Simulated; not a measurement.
Reactions of ClH$_{5}$SSi$_{2}$, SMILES `[SiH3]S[SiH2]Cl`.

Computed with an electronic-structure code on PBE0-D4/def2-TZVP structures; ΔE is electronic, products minus reactants. CCSD(T)/CBS is the MP2 limit (def2-TZVPP, def2-QZVPP) plus CCSD(T) − MP2 in def2-TZVPP, frozen cores. def2 core potentials past Kr. For Ge, Te outer-core shells are correlated without core-valence functions, which leaves a few kJ/mol of doubt a bond. Scalar relativity is left out up to krypton. One conformer a species, not always the lowest.

**Question.** Order these by ΔE at CCSD(T)/CBS, lowest first. (An estimate is asked.)
A. `[SiH3]S[SiH2]Cl` + `NC[CH2][GeH3]` → `NC[SiH2]S[SiH3]` + `Cl[CH2][GeH3]`
B. `[SiH3]S[SiH2]Cl` + `[CH3][Ge]([SH])([Cl])[Cl]` → `[CH3][Ge]([SiH3])([Cl])[Cl]` + `SS[SiH2]Cl`
C. `[SiH3]S[SiH2]Cl` + `OB[TeH]` → `O[SiH2]S[SiH2]Cl` + `B[TeH]`
D. `[SiH3]S[SiH2]Cl` + `BOC1CO1` → `BO[SiH2]S[SiH3]` + `ClC1CO1`

**Answer.** D (+0.6 kJ/mol), C (+12.2 kJ/mol), B (+133.6 kJ/mol), A (+144.5 kJ/mol).

Largest T1 diagnostic: 0.015, for `B[TeH]`.

Wall time of a run on species here: CCSD(T)/def2-QZVPP single point, 7.5 min. It ran on 2 threads of Arm Neoverse V1. Shared host; development build.
